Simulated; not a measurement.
`[OH][Zr]([OH])([F])[F]` + `CO/C=C\[SeH]` → `[OH][Zr]([OH])([F])[SeH]` + `CO/C=C/F`  (formal exchange of groups at a Zr–F bond)

Gas-phase electronic energies from the program, PBE0-D4/def2-TZVP geometries. CBS: MP2 limit from def2 TZ/QZ plus the TZ coupled-cluster correction, frozen cores. Double bonds are as drawn, so ΔE can hold a change between cis and trans. Functionals use def2-TZVPP. B3LYP here is the variant with VWN-RPA as its local correlation; programs differ in this. Elements past krypton have def2 core potentials. For Se, Zr outer-core shells are correlated without core-valence functions, which leaves a few kJ/mol of doubt a bond. Scalar relativity is left out up to krypton. Each species was taken in one conformer, which may not be the lowest.

```tsv
level	ΔE (kJ/mol)
ωB97X-V	125.8
B2PLYP	127.2
PBE	121.2
B3LYP	124.0
MP2/def2-TZVPP	132.6
HF/def2-QZVPP	118.2
HF/CBS(def2)	118.4
CCSD/CBS(def2)	126.3
```

Q: What does CCSD(T)/CBS give? (Estimate.)

A: the program gave: +125.7 kJ/mol. The listed levels differ from it by 0.1, 1.5, -4.5, -1.7, 6.9, -7.5, -7.3, 0.6 kJ/mol.

Largest T1 diagnostic among the species: 0.017.

In def2-TZVPP, CCSD(T) changes the Hartree–Fock value by +7.0 kJ/mol (the triples alone add −0.7 kJ/mol) and MP2 changes it by +16.2 kJ/mol.

CCSD(T)/CBS has its own doubt, a few kJ/mol and more with outer-core shells, so smaller differences from it don't rank the levels.

Wall-clock times of runs on species here (7 to 11 atoms): PBE0-D4/def2-TZVPP single point (4 runs), 1.6 to 4.2 s each; MP2/def2-QZVPP single point (4 runs), 10 to 24 s each; PBE0-D4/def2-TZVP relaxation (4 runs), 13 s to 1.8 min each; CCSD(T)/def2-TZVPP single point (4 runs), 82 s to 7.6 min each. They ran on 4 threads of various Arm Neoverse and Intel Xeon processors. The hosts were shared, so the times are rough. The program was a development build.
